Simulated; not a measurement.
Reactions of C$_{2}$H$_{4}$BrN (`C=C(N)Br`).

Program: an electronic-structure code. Geometries: PBE0-D4/def2-TZVP. ΔE: electronic, gas phase. CCSD(T)/CBS is the MP2 limit (def2-TZVPP, def2-QZVPP) plus CCSD(T) − MP2 in def2-TZVPP, frozen cores. This one scheme is used for every species, atoms too. Open shells (•) are unrestricted, without spin–orbit coupling. Spin–orbit coupling would lower the free atoms: a little for C; clearly for Br. Elements past krypton have def2 core potentials. For Br, I outer-core shells are correlated without core-valence functions, so the limit isn't a true one: a few kJ/mol of doubt a bond, and 10 to 20 or more in all where bonds break to atoms. Scalar relativity is left out up to krypton. One conformer a species, not always the lowest.

Q: Order these by ΔE at CCSD(T)/CBS, lowest first. (Best estimate.)
A. `C=C(N)Br` + CH₃NH₂ → `C=C(N)NC` + HBr
B. `C=C(N)Br` → Br• + 2 C• + 4 H• + N•
C. `C=C(N)Br` + H₂O → `C=C(O)Br` + NH₃
D. `C=C(N)Br` + HI → `C=C(N)I` + HBr
E. `C=C(N)Br` → `C/N=C\Br`

A: A (-26.1 kJ/mol), D (-8.6 kJ/mol), E (+3.5 kJ/mol), C (+25.0 kJ/mol), B (+2949.3 kJ/mol).

Largest T1 diagnostic: 0.012, for `C/N=C\Br`.

Wall-clock times of runs on species here (2 to 13 atoms): PBE0-D4/def2-TZVPP single point (10 runs), 0.2 to 4 s each; MP2/def2-QZVPP single point (5 runs), 4.9 to 30 s each. They ran on 2 to 4 threads of various AMD EPYC and Arm Neoverse processors (where recorded). Some hosts were shared with other jobs. The program was a development build.
